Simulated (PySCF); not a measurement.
# CH5BN, SMILES `B[N+]C` (charge 1, multiplicity 3)

These are PySCF with B3LYP-D3(BJ)/def2-TZVP values and carry that method's errors.

highest occupied spin orbital: -14.56 eV
total energy: -120.3721 Ha
cost: very roughly 70 core-seconds

```xyz
8

B     -1.5148     0.4126    -0.0174
N     -0.1016     0.1148    -0.0872
C      1.1527    -0.3132    -0.3949
H     -1.8969     1.0867     0.8809
H     -2.1939    -0.0488    -0.8809
H      1.8212     0.5626    -0.5290
H      1.5748    -0.8769     0.4626
H      1.1586    -0.9378    -1.3021
```
Charge +1, spin multiplicity 3.
